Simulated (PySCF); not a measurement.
Compound: C6H7FNSi (doublet state).
Structure used (GFN2-xTB), in Å, numbered top down from 1:
```xyz
16
C6H7FNSi angstrom
C      2.269   -1.129    1.062
C      1.054   -1.108    0.522
C      0.376    0.062    0.033
C      0.800    1.365   -0.094
C     -0.256    2.102   -0.664
C     -1.287    1.232   -0.864
N     -0.925   -0.016   -0.431
Si    -1.934   -1.432   -0.546
F     -2.154   -1.974    0.967
H      2.718   -2.045    1.402
H      2.851   -0.232    1.183
H      0.494   -2.033    0.420
H      1.761    1.748    0.184
H     -0.254    3.149   -0.895
H     -2.264    1.407   -1.272
H     -3.258   -1.089   -1.020
```

The hyperfine couplings belong to this conformer and change with its torsions.

As a line formula: `C=Cc1cccn1[SiH]F` [radical].

Theory: UKS B3LYP, pcH-1 on C F H N Si, non-relativistic, mean-field spin-orbit, GIAO (PySCF 2.14.0). Isolated species at its GFN2-xTB geometry (one conformer only). A GFN2-xTB geometry isn't a minimum of the functional, and hyperfine couplings can be far from their values at a DFT geometry, by a factor of two or more for some ions and for spin on atoms past the first row. No stability test was run, so a lower SCF solution isn't excluded.

Mulliken spin populations: C1 -0.004, C2 +0.006, C3 -0.001, C4 +0.016, C5 +0.018, C6 +0.006, N7 +0.033, Si8 +0.808, F9 +0.046, H10 0.000, H11 +0.001, H12 -0.008, H13 -0.001, H14 0.000, H15 -0.001, H16 +0.080.

Problem. Give the computed dipolar 1H tensors of H10, H11, H12, H13, H14, H15.

Solution. 
```json
{"atom": "H10", "position": "5 bonds from Si8", "distance from Si8 (Å)": "5.08", "T1 (MHz)": "-0.72", "T2": "-0.64", "T3": "1.36"}
{"atom": "H11", "position": "5 bonds from Si8", "distance from Si8 (Å)": "5.23", "T1 (MHz)": "-0.62", "T2": "-0.46", "T3": "1.08"}
{"atom": "H12", "position": "4 bonds from Si8", "distance from Si8 (Å)": "2.68", "T1 (MHz)": "-5.30", "T2": "-3.31", "T3": "8.62"}
{"atom": "H13", "position": "4 bonds from Si8", "distance from Si8 (Å)": "4.93", "T1 (MHz)": "-1.00", "T2": "-0.68", "T3": "1.68"}
{"atom": "H14", "position": "4 bonds from Si8", "distance from Si8 (Å)": "4.89", "T1 (MHz)": "-1.21", "T2": "-0.61", "T3": "1.81"}
{"atom": "H15", "position": "3 bonds from Si8", "distance from Si8 (Å)": "2.95", "T1 (MHz)": "-2.62", "T2": "-0.88", "T3": "3.50"}
```

Problem. Estimate them with point dipoles: put each population ρk at its nucleus, leave out the nucleus itself and the atom bound to it, and sum T = Σ [ρk/(2S)]·C·(3 n nᵀ − 1)/r³ with C = μ0 gₑ μB g_N μN/(4π h) = 79.06 MHz Å³.

Solution. 
| atom | T1 (MHz) | T2 | T3 | T3, computed | difference in T3 (%) |
| --- | --- | --- | --- | --- | --- |
| H10 | -0.61 | -0.51 | 1.12 | 1.36 | -17 |
| H11 | -0.63 | -0.51 | 1.14 | 1.08 | +6 |
| H12 | -3.65 | -3.43 | 7.08 | 8.62 | -18 |
| H13 | -0.79 | -0.58 | 1.37 | 1.68 | -19 |
| H14 | -0.83 | -0.63 | 1.46 | 1.81 | -19 |
| H15 | -3.28 | -2.32 | 5.59 | 3.50 | +60 |

In T3 the estimate is closest for H11 (+6 %, 5.23 Å from Si8) and worst for H15 (+60 %, 2.95 Å).

Problem. If all the spin sat on Si8, T∥ = 2C/r³. What distance does the computed T3 of H11 then imply?

Solution. r = (2 × 79.06/1.08)^(1/3) = 5.27 Å, against 5.23 Å in the structure.

On one thread of an Arm Neoverse V2, shared host, this took 2.2 min (with the writing of density and orbital grids) and 1.1 GiB of memory at its peak.
